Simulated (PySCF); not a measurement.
H₄O₄Ti, singlet, geometry from GFN2-xTB (such geometries of metal compounds can be far from the true shape).

Here is a job for PySCF.
```python
from pyscf import gto, scf, dft

mol = gto.Mole()
mol.atom = '''
    Ti    0.00000000    0.00000000   -0.00000000
    O     1.24544225   -0.58253470   -1.05566096
    H     2.18594291   -0.38412089   -1.04907072
    O     0.70126705    0.27495552    1.56125498
    H     0.42784937    0.88996160    2.24752262
    O    -0.68322854    1.49335881   -0.55495166
    H    -1.41360157    1.63536595   -1.16350913
    O    -1.26348075   -1.18577963    0.04935764
    H    -1.20019071   -2.14120665   -0.03494277
'''
mol.basis = 'pc-1'
mol.verbose = 4
mol.build()

mf = dft.RKS(mol)
mf.xc = 'm062x'
mf = mf.density_fit(auxbasis='def2-universal-jkfit')
mf.kernel()
mf.analyze()
```

### Question
What does this run give for the HOMO-LUMO gap, dipole moment, HOMO energy, total energy, nuclear repulsion energy?

### Answer

The HOMO-LUMO gap is 10.98 eV. The dipole moment comes out as 0.00 D and the HOMO energy comes out as -10.52 eV. The total energy is -31366.3868 eV. The nuclear repulsion energy is 339.0526 Eh.

### Question
Roughly what does it cost on one core?

### Answer
around 20 core-seconds (rough).
